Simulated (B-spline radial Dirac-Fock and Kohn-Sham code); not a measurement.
## The N6-O45O45 Auger spectrum of Fr³⁺

System: the Fr³⁺ ion in the configuration [Xe] 4f14 5d10 6s2 6p4.

Input file task.json (cfg lists n, l and occupation; rrms is the nuclear radius in fm):

```json
{"items": [{
  "Z": 87,
  "q": 3,
  "cfg": [[1, 0, 2], [2, 0, 2], [2, 1, 6], [3, 0, 2], [3, 1, 6], [3, 2, 10], [4, 0, 2], [4, 1, 6], [4, 2, 10], [4, 3, 14], [5, 0, 2], [5, 1, 6], [5, 2, 10], [6, 0, 2], [6, 1, 4]],
  "A": 223,
  "rrms": 5.6951,
  "do": ["binding", "quiet", "double"]
}]}
```

Command: `python xray_run.py task.json out`

Calculated with a radial finite-basis atomic code, using ΔSCF Dirac-Fock with Breit, self-energy and vacuum polarisation, finite nucleus, configuration average. The two-hole levels come from diagonalising the Coulomb interaction among the jj configurations; intensities are independent-particle Coulomb rates. Kinetic energies are from the vacuum level. Electron correlation is not included. Open outer shells are spectators and are not coupled to the holes.

```csv
kinetic energy (eV),J,leading jj holes (weight),leading LS term (weight),intensity (%)
78.63,0,O4O4 (0.92),¹S0 (0.68),19.6
83.53,2,O4O4 (0.95),³F2 (0.46),24.4
86.72,4,O4O5 (0.97),¹G4 (0.92),25.6
87.20,1,O4O5 (1.00),³P1 (1.00),9.2
88.06,2,O4O5 (0.94),³P2 (0.51),10.7
89.66,0,O5O5 (0.92),³P0 (0.68),0.1
89.70,3,O4O5 (1.00),³F3 (1.00),7.6
92.77,2,O5O5 (0.99),¹D2 (0.50),1.6
94.44,4,O5O5 (0.97),³F4 (0.92),1.1
```

The strongest line, by its leading LS label ¹G4, lies at 86.72 eV. The mean weight of the leading component is 0.96 in jj and 0.74 in LS coupling, so jj labels describe these levels better.

Run: 100 s of CPU time on 1 thread of Neoverse-N1 (shared host), peak memory 0.67 GiB.
